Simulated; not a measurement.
Isolated molecules relaxed with PBE0-D4/def2-TZVP; ΔE leaves out vibrations. CBS: MP2 limit from def2 TZ/QZ plus the TZ coupled-cluster correction, frozen cores. Functionals use def2-TZVPP. B3LYP here is the variant with VWN-RPA as its local correlation; programs differ in this. Elements past krypton have def2 core potentials. For I, In outer-core shells are correlated without core-valence functions, which leaves a few kJ/mol of doubt a bond. One conformer a species, not always the lowest.

`C=[C](I)[In]([OH])[Cl]` + `C=CN(C)C` → `C[N](C)[In]([OH])[Cl]` + `C=CC(=C)I`  (formal exchange of groups at the In–C bond)

```tsv
level	ΔE (eV)
r2SCAN-D4	-0.18
B3LYP-D4	-0.20
ωB97X-V	-0.18
ωB97M-V	-0.17
PBE	-0.16
HF/def2-TZVPP	-0.20
SCS-MP2/def2-QZVPP	-0.30
HF/CBS(def2)	-0.20
```

Task: What does CCSD(T)/CBS give? (Estimate.)

Result: the program gave: -0.29 eV. The listed levels differ from it by 0.11, 0.09, 0.11, 0.12, 0.13, 0.09, -0.01, 0.09 eV.

Largest T1 diagnostic among the species: 0.015.

In def2-TZVPP, CCSD(T) changes the Hartree–Fock value by −0.06 eV (the triples alone add −0.00 eV) and MP2 changes it by −0.07 eV.

CCSD(T)/CBS has its own doubt, a few kJ/mol and more with outer-core shells, so smaller differences from it don't rank the levels.

Wall-clock times of runs on species here: PBE0-D4/def2-TZVP vibrational analysis (2 runs), 71 s to 3.2 min each. They ran on 2 to 4 threads of AMD EPYC 7R13 or Arm Neoverse V1, plus one NVIDIA H100 GPU for one of the runs. Shared hosts and GPUs; development build.
